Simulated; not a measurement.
Someone proposes this structure and relaxes it. [CF2(CH3)]−, start shape: pyramidal, angles summing to 284°.

```xyz
7

C      0.3566     0.6176     0.7506
F      1.4953     0.6176     0.0391
F     -0.2127     1.6038     0.0391
C     -0.2941    -0.5093    -0.0626
H      0.3539    -0.7766    -0.8973
H     -0.4412    -1.3805     0.5759
H     -1.2578    -0.1727    -0.4447
```
Charge -1, spin multiplicity 1.

Method: PBE0-D3(BJ)/def2-TZVPD, restricted.

After 9 energy evaluations the energy has fallen by 25.3 kcal/mol and the intended bonds are there, in a shape that is pyramidal, angles summing to 306°. The end point (Cs): minimum.

Final geometry:
```xyz
7

C      0.2115     0.6872     0.6529
F      1.6388     0.5092     0.5121
F     -0.0129     1.7689    -0.2790
C     -0.3488    -0.5130    -0.0886
H      0.0683    -0.6090    -1.1122
H     -0.1202    -1.4240     0.4728
H     -1.4368    -0.4194    -0.1580
```

Bonds are judged by distance (1.2 times the sum of covalent radii, 1.32 for bridging hydrogen, 1.5 where pieces are held stiffly; atoms across a flat four-ring of two O, N, S or halogen bridges, and doubly bridged s-block atoms, are not joined).
